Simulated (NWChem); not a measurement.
|  | SMILES | formula | geometry optimised at |
|---|---|---|---|
| A | O[SiH](O)F | SiH3O2F | PBE0/def2-SVP |
| B | O[SiH2]O | SiH4O2 | PBE0/def2-SVP |
| C | [S](C)[GaH2] | CH5GaS | PBE0/def2-SVP |
| D | O[SiH](O)I | SiH3O2I | PBE0/def2-SVP |

Task: Rank by vertical ionisation energy (ΔSCF), lowest first, as NWChem gives it at B3LYP/def2-SVP; def2 core potentials past Kr. Flexible species stand in one conformer each, which need not be the lowest.

Result: C (9.26 eV), D (10.01 eV), B (11.13 eV), A (11.88 eV)
